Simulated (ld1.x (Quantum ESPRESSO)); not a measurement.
# PBEsol PAW dataset for Dy, fully relativistic all-electron reference.

ld1.x (Quantum ESPRESSO) 7.5 input, shortened:

```
&input
   title='Dy', zed=66., rel=2, dft='PBESOL', iswitch=3,
   config='[Xe] 4f9 5d1 6s2 6p0', rel_dist='average'
 /
 &inputp
   pseudotype=3, lpaw=.true., tm=.true., lloc=-1, rcloc=2.20,
   nlcc=.true., new_core_ps=.true., rcore=1.65,
   which_augfun='PSQ', rmatch_augfun=1.60
 /
6
5S  1  0   2.00   0.00  1.80  1.95  0.0
6S  2  0   2.00   0.00  1.80  1.95  0.0
5P  2  1   6.00   0.00  2.80  2.95  0.0
6P  3  1   0.00   0.00  2.80  2.95  0.0
5D  3  2   1.00   0.00  2.55  3.50  0.0
5D  3  2   0.00   0.30  2.55  3.50  0.0
 &test
   configts(1)='5s2 5p6 5d1 6s2 6p0'
 /
```

Open shells are filled in proportion to 2j + 1 (rel_dist='average').

Does the generator finish with these settings?

No. ld1.x (Quantum ESPRESSO) 7.5 stopped with "new_paw_hamiltonian: negative rho": the spherical valence density built from the smooth waves and the augmentation charge turned negative at some radius.

Time and hardware: the run behind this lasted 0.28 s of wall time on one thread (processor not recorded).
